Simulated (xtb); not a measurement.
C₃H₁₂OSi₂, SMILES [SiH2](O)C[SiH2]CC. All values are semi-empirical tight-binding results from xtb (GFN2-xTB unless named), good for trends rather than for accurate numbers. Coordinates come from a GFN2-xTB optimisation. The structure was generated by enumeration, and PubChem lists no compound with its InChIKey, so it may never have been made. Other conformers were not sampled.

The orbital gap comes out as 5.86 eV, the dipole moment is 1.70 D and the zero-point energy comes out as 86.6 kcal/mol. The G − E(el) at 298.15 K (modified RRHO) comes out as 64.1 kcal/mol, the static polarisability (D4 model) comes out as 100.0 bohr³ and the solvation energy, GFN2-xTB/ALPB(water) is -3.8 kcal/mol. The solvation energy, GFN2-xTB/ALPB(chcl3) comes out as -5.4 kcal/mol.
